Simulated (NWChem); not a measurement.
System: Al$_{2}$H$_{2}$Br$_{4}$; SMILES of its parts [Br][AlH][Br].[AlH]([Br])[Br]

```xyz
8

Al     0.0000     1.2871     0.0000
Al     0.0000    -1.2871     0.0000
H      0.0000     0.0000     1.1645
Br     1.9851     2.3194     0.0000
Br    -1.9851     2.3194     0.0000
H      0.0000     0.0000    -1.1645
Br     1.9851    -2.3194     0.0000
Br    -1.9851    -2.3194     0.0000
```
Atoms are numbered in this order, from 1.

Program: NWChem. Pople sets run with spherical d functions. Coordinates come from a PBE0/def2-SVP optimisation. Not confirmed as a minimum by frequencies.

Estimate the computed values for PBE0/6-31G*. Quantities: highest occupied level (eV); orbital gap (eV).


```
Item                         Result
---------------------------  ------
highest occupied level (eV)   -8.77
orbital gap (eV)               6.73
```
